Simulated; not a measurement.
Values are calculated unless marked as measured or tabulated.
Question: Mean orbital radii <r> (bohr) of the protactinium ion Pa15+, [Xe] 4f14 5d8, of relativity; Dirac values are averaged over j with weights 2j + 1. Spin-unpolarised spherical Kohn-Sham, LDA (Slater exchange, Perdew-Wang correlation), point nucleus unless stated (finite: rms radius 5.6995 fm), a radial shooting solver on a logarithmic mesh with Libxc functionals. A level marked "c x" has the speed of light scaled by that factor and shares open shells by 2j + 1; other Dirac levels either fill j = l - 1/2 first or share by 2j + 1.

| shell | non-rel. |
|---|---|
| 3s | 0.1735 |
| 3p | 0.1645 |
| 3d | 0.1426 |
| 4s | 0.3709 |
| 4p | 0.3704 |
| 4d | 0.3668 |
| 4f | 0.3542 |
| 5s | 0.7525 |
| 5p | 0.7798 |
| 5d | 0.8459 |
| 6s (empty) | 1.380 |
| 6p (empty) | 1.446 |

Give the values at the level "Dirac, c x 3".

Answer: 
shell       Dirac, c x 3  change of magnitude (%)
3s                0.1711                    -1.38
3p                0.1633                    -0.75
3d                0.1423                    -0.20
4s                0.3663                    -1.22
4p                0.3680                    -0.63
4d                0.3664                    -0.12
4f                0.3548                    +0.17
5s                0.7446                    -1.06
5p                0.7760                    -0.49
5d                0.8459                    0.00
6s (empty)         1.368                    -0.82
6p (empty)         1.441                    -0.36

Timing: of two timed runs behind this, the shorter took 0.11 s of wall time and the longer 0.17 s, on one thread of Arm Neoverse V2. The hosts were shared, so the times are rough.
